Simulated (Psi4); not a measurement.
silicon monoxide (OSi), singlet, at a GFN2-xTB geometry.

Here is a job for Psi4.
```
memory 2 GB

molecule {
0 1
  Si   -0.00000000   -0.00000000   -0.54858235
  O     0.00000000    0.00000000    0.96001912
}

set basis def2-svp
set freeze_core true

energy('ccsd(t)')
print_variables()
```

### Question
What does this run give for the nuclear repulsion energy, number of basis functions, coupled-cluster correlation energy (without the perturbative part)?

### Answer

```json
{
  "nuclear_repulsion_energy": "39.2866 Eh",
  "number_of_basis_functions": "32",
  "coupled-cluster correlation energy (without the perturbative part)": "-0.2773 Eh"
}
```
